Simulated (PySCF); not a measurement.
## From a computed spectrum to the compound

A species of 11 atoms with charge 0 has these harmonic modes (PBE0, small Gaussian bases with core potentials, PySCF 2.14.0):

```json
{"cm⁻¹": "-20", "km/mol": "–"}
{"cm⁻¹": "-16", "km/mol": "–"}
{"cm⁻¹": "26", "km/mol": "4.5"}
{"cm⁻¹": "144", "km/mol": "7.1"}
{"cm⁻¹": "156", "km/mol": "0.0"}
{"cm⁻¹": "172", "km/mol": "69.2"}
{"cm⁻¹": "175", "km/mol": "54.5"}
{"cm⁻¹": "379", "km/mol": "8.3"}
{"cm⁻¹": "385", "km/mol": "144.8"}
{"cm⁻¹": "1186", "km/mol": "1.2"}
{"cm⁻¹": "1186", "km/mol": "0.1"}
{"cm⁻¹": "1187", "km/mol": "0.0"}
{"cm⁻¹": "1187", "km/mol": "2.3"}
{"cm⁻¹": "1225", "km/mol": "686.7"}
{"cm⁻¹": "1246", "km/mol": "103.7"}
{"cm⁻¹": "1470", "km/mol": "0.0"}
{"cm⁻¹": "1470", "km/mol": "0.1"}
{"cm⁻¹": "1470", "km/mol": "0.0"}
{"cm⁻¹": "1470", "km/mol": "0.1"}
{"cm⁻¹": "1478", "km/mol": "122.3"}
{"cm⁻¹": "1483", "km/mol": "22.3"}
{"cm⁻¹": "2927", "km/mol": "425.5"}
{"cm⁻¹": "2931", "km/mol": "67.1"}
{"cm⁻¹": "2983", "km/mol": "35.1"}
{"cm⁻¹": "2983", "km/mol": "165.2"}
{"cm⁻¹": "2986", "km/mol": "0.0"}
{"cm⁻¹": "2986", "km/mol": "196.8"}
```

Which species is it, and in which structure?

Dy(OCH3)2 (singlet in the valence; each metal's 4f electrons, 10 of them, lie in its core potential, out of spins and levels):
```xyz
11

Dy    0.0000    0.0000   -0.2990
O     2.0110    0.0000    0.4648
C     3.2278    0.0000    1.0967
H     4.0837    0.0000    0.3853
H     3.3784    0.8874    1.7508
H     3.3784   -0.8874    1.7508
O    -2.0110    0.0000    0.4648
C    -3.2278    0.0000    1.0967
H    -4.0837    0.0000    0.3853
H    -3.3784   -0.8874    1.7508
H    -3.3784    0.8874    1.7508
```
 Negative wavenumbers this small are taken as noise. An lcecp potential fixes the number of 4f electrons, so in runs with it no electron can move into or out of that shell; real Dy(II) is rare or takes another configuration.
 The answer isn't unique; the calculation gave this one.

Timing: the PySCF run behind this (11 atoms in its input) took 2.8 min of wall time on 2 threads of Arm Neoverse V1. The host was shared, so the time is rough.
